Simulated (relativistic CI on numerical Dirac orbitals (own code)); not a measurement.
## Electric-dipole transitions in Fl73+

Calculated at this level of theory: Dirac-Coulomb-Breit CI, KLI orbitals optimised for each configuration, a model potential for QED, unscaled Slater integrals (own radial code, finite nucleus).

Configurations in the expansion (outside the closed core [Ar] 3d10): 4s²4p⁶4d⁵, 4s²4p⁶4d⁴4f, 4s²4p⁵4d⁶, 4s4p⁶4d⁵4f, 4p⁶4d⁷, 4p⁵4d⁸, 4s²4p⁶4d³5s², 4s²4p⁶4d²4f5s², 4s4p⁶4d³4f5s². Double excitations out of closed p, d and f shells are left out; levels of such configurations are missing from the list, as are those of other unlisted configurations, and high levels can miss mixing partners.

```
λ vac (nm)                 Lower                      Upper   A (s⁻¹)        gf  Branching (%)
    2.0298   4s²4p⁶4d⁵ ²D5/2 [1]    4s²4p⁶4d⁴4f ²F°5/2 [77]  7.27e+12  2.70e+00           96.9
    2.0376   4s²4p⁶4d⁵ ²D5/2 [1]    4s²4p⁶4d⁴4f ²P°3/2 [74]  4.09e+12  1.02e+00           92.7
    2.0379   4s²4p⁶4d⁵ ²D5/2 [1]    4s²4p⁶4d⁴4f ²D°5/2 [73]  1.07e+13  3.99e+00           98.8
    2.0451   4s²4p⁶4d⁵ ²D5/2 [1]    4s²4p⁶4d⁴4f ²D°3/2 [72]  1.11e+13  2.79e+00           98.7
    2.0595   4s²4p⁶4d⁵ ⁶S5/2 [2]   4s²4p⁶4d⁴4f ⁴D°5/2 [190]  1.03e+13  3.91e+00           81.9
    2.0633   4s²4p⁶4d⁵ ⁶S5/2 [2]   4s²4p⁶4d⁴4f ²F°7/2 [188]  4.62e+12  2.36e+00           35.8
    2.0712   4s²4p⁶4d⁵ ²D5/2 [1]    4s²4p⁶4d⁴4f ⁴D°7/2 [68]  5.59e+12  2.87e+00           97.5
    2.0752   4s²4p⁶4d⁵ ²D5/2 [1]    4s²4p⁶4d⁴4f ⁴D°7/2 [67]  7.09e+12  3.66e+00           98.2
    2.0796   4s²4p⁶4d⁵ ⁴D3/2 [5]   4s²4p⁶4d⁴4f ⁴D°5/2 [198]  5.99e+12  2.33e+00           61.0
    2.0837   4s²4p⁶4d⁵ ⁴D3/2 [5]   4s²4p⁶4d⁴4f ²F°5/2 [194]  2.49e+12  9.72e-01           84.6
    2.0922   4s²4p⁶4d⁵ ⁴G7/2 [3]   4s²4p⁶4d⁴4f ²F°7/2 [188]  5.24e+12  2.75e+00           40.6
    2.0931   4s²4p⁶4d⁵ ⁴G7/2 [3]   4s²4p⁶4d⁴4f ²G°9/2 [186]  4.91e+12  3.22e+00           58.6
    2.0972  4s²4p⁶4d⁵ ²H11/2 [4]  4s²4p⁶4d⁴4f ²H°11/2 [187]  2.92e+12  2.31e+00           43.0
    2.0976  4s²4p⁶4d⁵ ²H11/2 [4]   4s²4p⁶4d⁴4f ²G°9/2 [186]  3.18e+12  2.10e+00           38.0
    2.0982  4s²4p⁶4d⁵ ²H11/2 [4]  4s²4p⁶4d⁴4f ²I°13/2 [185]  7.94e+12  7.34e+00          100.0
    2.1044  4s²4p⁶4d⁵ ²H11/2 [4]  4s²4p⁶4d⁴4f ⁴H°13/2 [183]  2.19e+12  2.04e+00           99.7
    2.1068   4s²4p⁶4d⁵ ²D5/2 [7]   4s²4p⁶4d⁴4f ²F°7/2 [197]  3.16e+12  1.68e+00           46.5
    2.1102   4s²4p⁶4d⁵ ²D5/2 [7]   4s²4p⁶4d⁴4f ⁴F°7/2 [192]  2.58e+12  1.38e+00           71.2
    2.1124   4s²4p⁶4d⁵ ²G9/2 [6]   4s²4p⁶4d⁴4f ²F°7/2 [188]  2.89e+12  1.55e+00           22.4
    2.1128   4s²4p⁶4d⁵ ⁴G7/2 [3]   4s²4p⁶4d⁴4f ⁶D°9/2 [180]  1.39e+12  9.32e-01           54.6
    2.1129   4s²4p⁶4d⁵ ²G9/2 [6]  4s²4p⁶4d⁴4f ²H°11/2 [187]  3.86e+12  3.10e+00           56.8
    2.1283   4s²4p⁶4d⁵ ²G9/2 [6]  4s²4p⁶4d⁴4f ⁴G°11/2 [181]  2.28e+12  1.86e+00           78.3
    2.1951   4s²4p⁶4d⁵ ⁶S5/2 [2]   4s²4p⁶4d⁴4f ⁴D°7/2 [162]  2.30e+12  1.33e+00           60.6
    2.2135  4s²4p⁶4d⁵ ²H11/2 [4]   4s²4p⁶4d⁴4f ²G°9/2 [165]  2.02e+12  1.49e+00           53.4
    2.3707  4s²4p⁶4d⁵ ²H11/2 [4]     4s²4p⁵4d⁶ ²G°9/2 [123]  1.14e+12  9.61e-01           92.2
    2.4009  4s²4p⁶4d⁵ ²H11/2 [4]    4s²4p⁵4d⁶ ²H°11/2 [114]  9.97e+11  1.03e+00           96.3
    2.7611   4s²4p⁶4d⁵ ⁶S5/2 [2]    4s²4p⁶4d⁴4f ⁴D°7/2 [75]  8.24e+11  7.54e-01           63.6
    2.7701   4s²4p⁶4d⁵ ²G9/2 [6]   4s²4p⁶4d⁴4f ²H°11/2 [84]  9.58e+11  1.32e+00           91.6
    2.7704   4s²4p⁶4d⁵ ⁴G7/2 [3]    4s²4p⁶4d⁴4f ²G°9/2 [82]  7.15e+11  8.22e-01           79.7
    2.7883  4s²4p⁶4d⁵ ²H11/2 [4]   4s²4p⁶4d⁴4f ²I°13/2 [80]  9.94e+11  1.62e+00          100.0
```

Terms are leading LS components. Brackets give the number of a level in order of energy, since labels repeat. The list gives strong lines, with weight on those to low levels, without lines whose two gauges differ by over a factor of 2.5, among the lowest 200 of 1946 levels, so that lines to higher ones, which can be the strongest, are missing. Levels whose partners in the same complex of configurations lie outside the list can be far off, and so can their lines. Rates are taken at the computed energies, electric ones in the length gauge.

At this charge energies of transitions that change n are usually good to better than 1 %, and those within a shell (Δn = 0) to a few per cent.

LS names give the leading component of a level, which can be under half, so a name can repeat, a term be missing and a line seem to break the LS rules.

Cost: the calculation behind this took 2 s of wall time on one thread of Arm Neoverse N1. The host was shared, so the time is rough.
